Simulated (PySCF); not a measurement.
**Two-component Hartree-Fock for Md(90+) (mendelevium, charge +90)**

Start: [Ne] 3s1; 3s1/2 filled at m_j = +1/2. Calculated with PySCF 2.14 in an uncontracted even-tempered set (17 s from 42 bohr⁻², ratio 2.4; 15 p from 54 bohr⁻², ratio 2.4; 4 d from 170 bohr⁻², ratio 2.6; 4 f from 260 bohr⁻², ratio 2.6): generalised Hartree-Fock with the X2C-1e Hamiltonian and a Gaussian nucleus; one run each with spin-orbit coupling (SO) switched off, then screened by Boettger's factors.

```tsv
spinor shell	electrons	ε, spin-free (eV)	ε, screened SO (eV)	weight of nominal j (screened SO)	rms radius, screened SO (bohr)
1s1/2	2	-156470.6	-156362.2	1.000	0.0131
2s1/2	2	-37965.4	-37937.8	1.000	0.0527
2p1/2	2	-32343.5	-37117.1	1.000	0.0436
2p3/2	4	-32343.5	-30799.6	1.000	0.0539
3s1/2	1	-15463.9	-15458.8	1.000	0.128
```

| quantity | spin-free | screened SO |
| --- | --- | --- |
| E (hartree) | -23128.38158 | -23256.14240 |
| M_J | 1/2 | 1/2 |
| ⟨J²⟩ | 0.750 | 0.750 |
| ⟨L²⟩ | 0.000 | 0.155 |
| ⟨S²⟩ | 0.750 | 0.905 |

Each row is a mean over spinors that exchange with the open shell spreads, by up to 34.834 eV (1s1/2).

Breit and QED terms are absent; they matter most for the inner s and p1/2 levels.

Densities and radii are taken from the X2C orbitals without a picture-change correction, which distorts them close to the nucleus.

Without spin-orbit coupling the j labels of p, d and f shells carry no meaning; the spin-free column gives the mean over the occupied spinors of each nl shell.
